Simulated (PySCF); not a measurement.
Isomers of C5H11ClOSi, one GFN2-xTB conformer each. Single-point energies are computed at PBE0/pcSseg-1 (PySCF, gas phase, no added dispersion term), electronic only.

| SMILES | GFN2-xTB relative energy (kcal/mol) |
| --- | --- |
| C=C[Si@@H](Cl)[C@H](C)OC | 54.7 |
| CC/C=C/CO[SiH2]Cl | 0.0 |
| ClCCO[SiH]1CCC1 | 35.3 |
| CO[C@@H]1[C@@H]([SiH3])[C@@H]1CCl | 65.0 |

Conformers: `[CH2:1]=[CH:2][Si@@H:3]([Cl:4])[C@H:5]([CH3:6])[O:7][CH3:8]` with C1–C2–Si3–Cl4 -1°, C2–Si3–C5–C6 69°, Si3–C5–O7–C8 -162°; `[CH3:1][CH2:2]/[CH:3]=[CH:4]/[CH2:5][O:6][SiH2:7][Cl:8]` with C1–C2–C3–C4 -125°, C3–C4–C5–O6 115°, C4–C5–O6–Si7 155°, C5–O6–Si7–Cl8 180°; `[Cl:1][CH2:2][CH2:3][O:4][SiH:5]1[CH2:6][CH2:7][CH2:8]1` with Cl1–C2–C3–O4 69°, C2–C3–O4–Si5 -63°, C3–O4–Si5–C6 -176°, O4–Si5–C6–C7 -132°, Si5–C6–C7–C8 16°, C6–C7–C8–Si5 -16°, O4–Si5–C8–C7 118°; `[CH3:1][O:2][C@@H:3]1[C@@H:4]([SiH3:5])[C@@H:6]1[CH2:7][Cl:8]` with C1–O2–C3–C4 -83°, C4–C6–C7–Cl8 77°.

Question: What does PBE0/pcSseg-1 give for the same structures?

Answer: 
```csv
SMILES,PBE0/pcSseg-1 E (Eh),PBE0/pcSseg-1 (kcal/mol),GFN2-xTB (kcal/mol),point group
CC/C=C/CO[SiH2]Cl,-1021.46291,0.0,0.0,C1
ClCCO[SiH]1CCC1,-1021.42896,21.3,35.3,C1
C=C[Si@@H](Cl)[C@H](C)OC,-1021.42365,24.6,54.7,C1
CO[C@@H]1[C@@H]([SiH3])[C@@H]1CCl,-1021.36508,61.4,65.0,C1
```

Both levels put the same isomer lowest; measured from each level's own lowest isomer, the values differ by up to 30.1 kcal/mol (C=C[Si@@H](Cl)[C@H](C)OC: 54.7 against 24.6). As drawn, the lowest has an Si–O bond and a C=C bond outside aromatic rings, which the highest lacks; the highest has a three-membered ring and an Si–C bond, which the lowest lacks.

Question: Which frontier levels, dipoles and rotational constants go with these structures?

Answer: 
```
                           SMILES  HOMO (eV, PBE0/pcSseg-1)  LUMO (eV)  dipole (D)       A, B, C (MHz)
                CC/C=C/CO[SiH2]Cl                     -7.48       0.06        2.70  4511, 398.8, 374.8
                  ClCCO[SiH]1CCC1                     -7.33       0.66        2.26  2615, 920.4, 749.6
         C=C[Si@@H](Cl)[C@H](C)OC                     -7.36      -0.36        2.21  1682, 954.9, 843.6
CO[C@@H]1[C@@H]([SiH3])[C@@H]1CCl                     -7.50       0.69        2.78  1468, 934.2, 619.2
```

Run times: 4 timed runs behind this (PBE0/pcSseg-1 NMR shielding; inputs of 19 atoms) took 31 to 94 s of wall time each, on one thread of various Arm Neoverse and Intel Xeon processors. The hosts were shared with other jobs.
